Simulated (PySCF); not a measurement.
H4N, SMILES [NH4+], charge +1. Heavy atoms are numbered as in [NH4+:1]. Hydrogens are named by the atom that carries them.

The structure is a stationary point at r2SCAN-D4/def2-TZVPD.

Method: PBE/def2-TZVPD in PySCF.

Mulliken values depend strongly on the basis, most of all with diffuse functions as here. ESP charges are fitted to the potential on shells at 1.4 to 2.0 van der Waals radii. Atomic charges (e), one atom of each kind:

```
atom      ESP fit  Mulliken    IAO  meta-Löwdin
--------  -------  --------  -----  -----------
N1 (NH4)    -0.81     -0.46  -0.48        -0.32
H on N1      0.45      0.36   0.37         0.33
```
